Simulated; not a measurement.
One start relaxed at several levels (unnamed code in def2-TZVP; the program runs unrestricted): CrO, multiplicity 5.

```xyz
2

Cr     0.0378    -0.0136    -0.8198
O     -0.0378     0.0136     0.8198
```
Charge 0, spin multiplicity 5.

Bonds are judged by distance (1.2 times the sum of covalent radii, 1.32 for bridging hydrogen, 1.5 where pieces are held stiffly; atoms across a flat four-ring of two O, N, S or halogen bridges, and doubly bridged s-block atoms, are not joined).

The multiplicity alone is fixed; the levels may sit in different spatial states. CCSD(T) was run as well and is left out as doubtful (T1 = 0.095).

| level | first stationary point | lowering from it (kcal/mol) | final structure | point group | Cr–O bonds (Å) | lowest mode (cm⁻¹) | rough cost (core-s, shared machine) |
|---|---|---|---|---|---|---|---|
| PBE | minimum | 0.0 | same bonds | C∞v | 1.607 | 929 | 20 |
| r2SCAN | minimum | 0.0 | same bonds | C∞v | 1.610 | 888 | 30 |
| B3LYP (VWN5) | minimum | 0.0 | same bonds | C∞v | 1.613 | 877 | 20 |
| PBE0 | minimum | 0.0 | same bonds | C∞v | 1.607 | 845 | 20 |

No other multiplicity that converged ends lower.
PBE: At the end point <S²> = 6.09.
r2SCAN: <S²> is 6.17 against 6.00 for a pure state.
B3LYP (VWN5): <S²> is 6.14 against 6.00 for a pure state.
PBE0: <S²> is 6.20 against 6.00 for a pure state.
